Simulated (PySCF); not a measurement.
Work out the structure from these simulated measurements.

Formula: C5H14Sn.

| Property | Result |
| --- | --- |
| Triplet | lowest triplet excitation (Tamm–Dancoff): 6.78 eV [TDA wB97X-D/def2-SVPD] |
| UV, first state | lowest singlet excitation: 7.22 eV (172 nm, f = 0.036) [TDDFT wB97X-D/def2-SVPD] |
| Rotational structure | rotational constants A, B, C: 5.542, 0.683, 0.643 GHz [PBE0-D3(BJ)/def2-SVP] |
| Dipole | 0.82 D [wB97X-D/def2-SVPD] |
| 13C NMR | chemical shifts (computed TMS as zero) by class: 33.2 (1 C), 30.4 (1 C), 13.7 (1 C), 13.4 (1 C), -9.4 (1 C) ppm [GIAO KT2/pcSseg-1 (def2-TZVP on Sn)] |
| Polarisability | 105.6 au [wB97X-D/def2-SVPD] |
| 1H NMR | chemical shifts (computed TMS as zero) by class: 4.62 (2 H), 1.58 (2 H), 1.43 (2 H), 0.96 (3 H), 0.93 (2 H), 0.22 (3 H) ppm [GIAO KT2/pcSseg-1 (def2-TZVP on Sn)] |

Gas-phase values; electronic properties from PySCF, density fitting. Levels stand in brackets. One conformer (not necessarily the lowest) at the PBE0-D3(BJ)/def2-SVP geometry, without solvent, vibrations or thermal averaging. Atoms past krypton carry effective core potentials; spin–orbit coupling is left out. NMR classes are plain means over equivalent atoms (diastereotopic ones count apart unless rotation or inversion swaps them), as if these changed places fast.

Question: What is the compound? Reason from the data.

Answer: 5 carbons fall into 5 classes; from least to most shielded: carbon bonded to 2 C and 2 H (33.2 ppm), carbon bonded to 2 C and 2 H (30.4 ppm), carbon bonded to C and 3 H (13.7 ppm), carbon bonded to C, Sn and 2 H (13.4 ppm), carbon bonded to Sn and 3 H (-9.4 ppm). Hydrogen classes from least to most shielded: 2 H on a tin bonded to 2 C and 2 H (4.62 ppm), 2 H on a carbon bonded to 2 C and 2 H (1.58 ppm, a mean of values up to 0.5 ppm apart in this geometry), 2 H on a carbon bonded to 2 C and 2 H (1.43 ppm, a mean of values up to 0.6 ppm apart in this geometry), 3 H on a carbon bonded to C and 3 H (0.96 ppm, a mean of values up to 0.8 ppm apart in this geometry), 2 H on a carbon bonded to C, Sn and 2 H (0.93 ppm, a mean of values up to 0.8 ppm apart in this geometry), 3 H on a carbon bonded to Sn and 3 H (0.22 ppm). The optimised geometry has point group C1 and is an asymmetric top. Structure: SnH2Me(nBu), `C(C[CH2][SnH2][CH3])C`. Computed isomers that give other values at the same levels: `[H][Sn]([H])([CH3])[C](C)(C)C` (13C chemical shifts (computed TMS as zero) by class: 33.4 (1 C), 31.8 (3 C), -12.1 (1 C) ppm); `C[CH2][Sn]([CH3])([CH3])[CH3]` (rotational constant A: 2.388 GHz; this holds for the one conformer computed). The assignments are read from this structure; whether some other isomer fits the data as well wasn't checked. NMR values of atoms bound to Sn lack the spin–orbit term that these neighbours bring.

Wall-clock times with 20 atoms in the input: KT2/pcSseg-1 Sn:def2-TZVP NMR shielding (2 runs), 2 to 2.1 min each; TDDFT wB97X-D/def2-SVPD, 3.2 min; PBE0-D3(BJ)/def2-SVP geometry optimisation (2 runs), 3.7 to 4.6 min each. They ran on one thread of AMD EPYC or Intel Xeon at 2.5 GHz. Each time covers all that its run computed. The hosts were shared with other jobs.
